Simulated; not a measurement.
# Cost against result

Saddle point of C$_{3}$H$_{7}$B, singlet (CH₅B ([BH2][CH3]) + C₂H₂ (C#C) → C₃H₇B ([BH2][CH][CH][CH3]); bonds formed: B1–C5, C2–C6; bonds broken: B1–C2), PBE0-D4/def2-TZVP structure:

```csv
atom,x (Å),y (Å),z (Å)
B1,-0.0398,-0.3538,-0.8408
C2,0.3394,-0.7458,0.8640
H3,1.0177,-0.5490,-1.3823
H4,-0.9709,-1.0841,-1.0631
C5,-0.4744,1.1999,-0.9441
C6,-0.2443,1.0790,0.2866
H7,-0.4714,-0.7828,1.5910
H8,1.2359,-0.3234,1.3169
H9,0.5702,-1.7723,0.5816
H10,-0.7826,1.8915,-1.7044
H11,-0.1799,1.4408,1.2944
```

Barriers are electronic and count from the start structure reached by relaxing down the imaginary mode.

Basis: as named in each row; cores frozen in the correlated methods. B3LYP uses VWN-RPA correlation. Extrapolation: Hartree–Fock as exp(−7.88 √X), correlation as X^−2.97.

Times are rough, for one single point on 4 threads of a shared host (AMD EPYC 7R43).

The estimate by CCSD(T) at an estimated basis limit (MP2 extrapolated from triple and quadruple zeta, plus CCSD(T) − MP2 in triple zeta) is 16.36 kcal/mol.

```
      method       basis  time (s)  barrier (kcal/mol)  method less estimate
          HF      STO-3G   under 1               28.26                 11.91
      PBE-D4      STO-3G   under 1                5.22                -11.14
       SPW92    def2-SVP   under 1               -0.49                -16.84
    B3LYP-D4       6-31G   under 1               18.01                  1.65
      PBE-D4    def2-SVP   under 1                5.49                -10.86
     PBE0-D4    def2-SVP   under 1                7.32                 -9.04
       SPW92  def2-TZVPP         1                2.23                -14.13
      PBE-D4  def2-TZVPP         2                7.69                 -8.66
     BLYP-D4  def2-TZVPP         2               14.43                 -1.92
    B3LYP-D4  def2-TZVPP         2               15.17                 -1.19
     PBE0-D4  def2-TZVPP         2                9.41                 -6.95
    BHLYP-D4  def2-TZVPP         2               17.85                  1.49
CAM-B3LYP-D4  def2-TZVPP         2               15.30                 -1.06
     wB97M-V    def2-SVP         2               11.41                 -4.94
     CCSD(T)    def2-SVP         3               15.72                 -0.64
   r2SCAN-D4  def2-TZVPP         3               10.47                 -5.89
  r2SCAN0-D4  def2-TZVPP         3               11.30                 -5.06
  RPA on PBE  def2-TZVPP         4               15.54                 -0.81
    PBE-QIDH  def2-TZVPP         4               12.36                 -4.00
      B2PLYP  def2-TZVPP         4               16.25                 -0.10
     wB97X-V  def2-TZVPP         5               13.47                 -2.88
     wB97M-V  def2-TZVPP         6               14.00                 -2.36
      B97M-V  def2-TZVPP         6               11.58                 -4.77
         MP2  def2-QZVPP        20               16.13                 -0.22
     CCSD(T)  def2-TZVPP        49               16.42                  0.06
```

All methods are single points on the PBE0-D4 structures; a negative value means that the method puts the saddle structure below the start.

No T1 diagnostic of these runs exceeds 0.015.

Labels in which every atom is bracketed show which atoms are joined, not bond orders.
